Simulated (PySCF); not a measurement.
**Magnetisability: `O=Cc1cc2[nH]ccc2s1`, C$_{7}$H$_{5}$NOS**

Geometry:
| atom | x (Å) | y (Å) | z (Å) |
| --- | --- | --- | --- |
| O1 | 3.178 | -2.504 | 0.396 |
| C2 | 2.551 | -1.636 | 0.956 |
| C3 | 1.399 | -0.952 | 0.432 |
| C4 | 0.671 | 0.041 | 1.056 |
| C5 | -0.381 | 0.473 | 0.247 |
| N6 | -1.400 | 1.378 | 0.291 |
| C7 | -2.099 | 1.295 | -0.878 |
| C8 | -1.550 | 0.342 | -1.698 |
| C9 | -0.456 | -0.188 | -0.993 |
| S10 | 0.790 | -1.361 | -1.164 |
| H11 | 2.833 | -1.285 | 1.971 |
| H12 | 0.904 | 0.414 | 2.037 |
| H13 | -1.606 | 2.002 | 1.052 |
| H14 | -2.949 | 1.925 | -1.054 |
| H15 | -1.891 | 0.064 | -2.674 |

Method used: GIAO PBE0/pcSseg-1 magnetisability, rotational g tensor and spin-rotation constants, non-relativistic, gas phase (PySCF). Geometry: GFN2-xTB.

Q: What are the magnetisability and the molar susceptibility?

A: Isotropic -1477 × 10⁻³⁰ J/T², or -88.9 × 10⁻⁶ cm³/mol; principal values -2397, -1094, -938 × 10⁻³⁰ J/T², anisotropy 1387 × 10⁻³⁰ J/T² (root of half the summed squared differences of the principal values). The susceptibility is in cgs units.

Q: Split it along the inertial axes a, b, c into diamagnetic and paramagnetic parts about the centre of mass, with the quadrupole moment.

A: 
| axis | χ (10⁻⁶ cm³/mol) | diamagnetic (10⁻⁶ cm³/mol) | paramagnetic (10⁻⁶ cm³/mol) | summed x² of all electrons (Å²) | quadrupole Θ (D Å) |
| --- | --- | --- | --- | --- | --- |
| a | -64.0 | -446.3 | 382.3 | 351.3 | -5.43 |
| b | -58.4 | -1550.8 | 1492.4 | 91.0 | +13.40 |
| c | -144.3 | -1876.3 | 1732.0 | 14.2 | -7.97 |

Anisotropies 2χaa − χbb − χcc = +74.8 and 2χbb − χaa − χcc = +91.5 × 10⁻⁶ cm³/mol. Θ is traceless in Buckingham's convention.

Q: And the rotational g tensor?

A: 
| axis | rotational constant (GHz) | g | nuclear part | electronic part |
| --- | --- | --- | --- | --- |
| a | 3.5770 | -0.0743 | 0.5681 | -0.6424 |
| b | 0.7956 | -0.0227 | 0.5351 | -0.5578 |
| c | 0.6508 | +0.0115 | 0.5411 | -0.5296 |

Asymmetric top; isotopes 12C, 1H, 14N, 16O, 32S; no vibrational averaging.

The PySCF run behind this (15 atoms in its input) took 37 s (wall time) on one thread of Arm Neoverse V2, with a peak memory of 0.97 GiB. The host was shared with other jobs, which can slow a run.
